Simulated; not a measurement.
Results of a calculation; reference values are marked as such.
U3+, 89 electrons, occupied as [Rn] 5f3. Code: a radial shooting solver on a logarithmic mesh with Libxc functionals. Model: Dirac Kohn-Sham, BLYP, spin-unpolarised, spherical densities, finite nucleus; open shells fill j = l - 1/2 first; Fermi nuclear charge, rms radius 5.8571 fm.

Normalised radial functions P(r) = r R(r) (large component), r in bohr:

r           5p3/2    5f7/2
0.001772   0.0085   0.0000
0.002774   0.0188   0.0000
0.004307   0.0401   0.0000
0.006688   0.0818   0.0000
0.01038    0.1564   0.0001
0.01612    0.2681   0.0006
0.02524    0.3810   0.0028
0.03918    0.3598   0.0118
0.06084    0.0299   0.0435
0.09447   -0.4709   0.1312
0.1479    -0.3482   0.2982
0.2296     0.5867   0.4266
0.3565     0.4908   0.2439
0.5535    -0.9804  -0.3168
0.8663    -1.2240  -0.8163
1.345     -0.3822  -0.8208
2.089     -0.0322  -0.5032
3.243     -0.0005  -0.1892
5.076     0.0000  -0.0323

5p3/2: eigenvalue -214.99 eV, 3 radial nodes at r = 0.0625, 0.177, 0.417 bohr, <r> = 0.774 bohr, 90 % of the charge inside 1.10 bohr. 5f7/2 (empty): eigenvalue -24.777 eV, 1 radial node at r = 0.442 bohr, <r> = 1.44 bohr, 90 % of the charge inside 2.33 bohr.

The calculation behind this took 0.14 s of wall time on one thread (processor not recorded).
